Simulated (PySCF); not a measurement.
Cost against size for one kind of job: PBE0-D3(BJ)/def2-SVP geometry optimisation, gas phase in PySCF; work: geometry optimisation from a GFN2-xTB start. Hardware: Arm Neoverse V1, one thread, shared host. Other jobs ran on the host; a repeat could differ by tens of per cent or more.

| species (SMILES) | atoms | electrons | basis functions | SCF cycles | gradient evaluations | wall time |
| --- | --- | --- | --- | --- | --- | --- |
| [C-]#[N+]C#CC | 8 | 34 | 85 | 22 | 3 | 5.7 s |
| [F][Ge]([F])([F])[Cl] | 5 | 76 | 92 | 28 | 4 | ? |
| [O+]#CCB(F)F | 8 | 44 | 94 | 43 | 6 | 16 s |
| C[N+](C)(C)C | 17 | 42 | 130 | 21 | 4 | 23 s |
| CC/C=C\SC | 16 | 56 | 138 | 65 | 9 | 66 s |

Task: Estimate the withheld figures.

Result: `[F][Ge]([F])([F])[Cl]`: 13 s.

Task: Which species took longest, and how many times the shortest run?

Result: `CC/C=C\SC`, at 66 s: about 12 times the shortest (5.7 s).
